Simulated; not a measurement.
Values are calculated unless marked as measured or tabulated.
Species: Mo. Configuration: [Ar] 3d10 4s2 4p5.5 4d5 5s1 6s0.5 (fractional occupations, a model configuration). Level of theory: scalar-relativistic Kohn-Sham, B86b exchange with PBE correlation, spin-polarised, spherical densities, finite nucleus; open shells are filled with parallel spins first (spin-orbit coupling, left out, can overturn this in heavy ions); Fermi nuclear charge, rms radius 4.4091 fm (a radial shooting solver on a logarithmic mesh with Libxc functionals).

Normalised radial functions P(r) = r R(r), r in bohr:

r         4s down    6s up
0.001197   0.0409   0.0035
0.001648   0.0543   0.0047
0.002288   0.0722   0.0062
0.00315    0.0941   0.0082
0.004373   0.1217   0.0105
0.006023   0.1528   0.0132
0.008361   0.1868   0.0162
0.01151    0.2164   0.0187
0.01598    0.2327   0.0201
0.02201    0.2193   0.0190
0.03056    0.1552   0.0134
0.04208    0.0290   0.0025
0.05841   -0.1559  -0.0136
0.08044   -0.3307  -0.0286
0.1117    -0.3808  -0.0328
0.1538    -0.1841  -0.0154
0.2135     0.2408   0.0215
0.294      0.5802   0.0499
0.4081     0.4403   0.0345
0.562     -0.2247  -0.0262
0.7802    -0.9338  -0.0792
1.074     -1.0865  -0.0561
1.48      -0.7103   0.0414
2.054     -0.2682   0.1354
2.829     -0.0585   0.1335
3.927     -0.0058   0.0104
5.407     -0.0002  -0.1683
7.507     0.0000  -0.3209
10.34     0.0000  -0.3592
14.35     0.0000  -0.2103
19.76     0.0000  -0.0694
27.43      0.0000  -0.0102

4s down: eigenvalue -65.725 eV, 3 radial nodes at r = 0.0445, 0.179, 0.512 bohr, <r> = 1.10 bohr, 90 % of the charge inside 1.60 bohr. 6s up: eigenvalue -1.046 eV, 5 radial nodes at r = 0.0445, 0.178, 0.497, 1.31, 4.01 bohr, <r> = 10.3 bohr, 90 % of the charge inside 14.6 bohr.

Timing: the run behind this took 0.28 s of wall time on one thread (processor not recorded).
